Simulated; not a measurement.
The numbers below are computed, except where a source is named.
Q: The mean radii <r> (bohr) of the occupied orbitals of an atom or ion are listed with their occupations. Level of theory: non-relativistic Kohn-Sham, r2SCAN, spin-polarised, spherical densities, point nucleus; meta-GGA in the generalised Kohn-Sham scheme (a radial shooting solver on a logarithmic mesh with Libxc functionals).

| orbital | occ. | <r> |
|---|---|---|
| 1s | 2 | 0.01467 |
| 2s | 2 | 0.06113 |
| 2p | 6 | 0.05149 |
| 3s | 2 | 0.1508 |
| 3p | 6 | 0.1427 |
| 3d | 10 | 0.1231 |
| 4s | 2 | 0.3150 |
| 4p | 6 | 0.3128 |
| 4d | 10 | 0.3055 |
| 4f | 14 | 0.2859 |
| 5s | 2 | 0.6335 |
| 5p | 6 | 0.6541 |
| 5d | 10 | 0.7078 |
| 6s | 2 | 1.434 |
| 6p | 6 | 1.590 |
| 5f | 14 | 0.9169 |

Name the element and its charge. Open shells, if any, are filled with parallel spins first.

A: Z = 103, lawrencium, charge +3: Lr3+ in [Rn] 5f14. The 1s radius gives Z: for a bare nucleus <r> = 1.5/Z, 0.01456 bohr for Z = 103, and screening makes it slightly larger (0.01467 here). The occupations add up to 100, and the charge is Z minus that.

Time and hardware: the run behind this took 0.22 s of wall time on one thread (processor not recorded).
